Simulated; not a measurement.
Species: the einsteinium ion Es4+. Configuration: [Hg] 5f9 6p4 7p2 (not the ground configuration). Method: scalar-relativistic Kohn-Sham, PBE, spin-unpolarised, spherical densities, point nucleus; computed with a radial shooting solver on a logarithmic mesh with Libxc functionals.

Unscreened Slater integrals over Kohn-Sham orbitals (eV).

F0(7p,7p): 7.6969
F2(7p,7p): 4.3058
F0(7p,5f): 9.8163
F2(7p,5f): 2.1026
G2(7p,5f): 0.55183
G4(7p,5f): 0.51060
F0(7p,6p): 9.4033
F2(7p,6p): 2.9273
G0(7p,6p): 0.52460
G2(7p,6p): 0.76027
F0(7p,6s): 9.6374
G1(7p,6s): 0.97635
F0(5f,5f): 24.078
F2(5f,5f): 12.161
F4(5f,5f): 8.0093
F6(5f,5f): 5.9056
F0(5f,6p): 18.771
F2(5f,6p): 8.2463
G2(5f,6p): 4.9674
G4(5f,6p): 3.7814
F0(5f,6s): 21.410
G3(5f,6s): 6.4835
F0(6p,6p): 16.492
F2(6p,6p): 9.1027
F0(6p,6s): 17.878
G1(6p,6s): 11.115
F0(6s,6s): 19.909

Derived for the open shells (J is the average intra-shell exchange parameter used in DFT+U). 5f: F4/F2 = 0.659, F6/F2 = 0.486, J = (286 F2 + 195 F4 + 250 F6)/6435 = 1.013 eV. 6p: J = F2/5 = 1.821 eV. 7p: J = F2/5 = 0.8612 eV.

The calculation behind this took 0.19 s of wall time on one thread (processor not recorded).
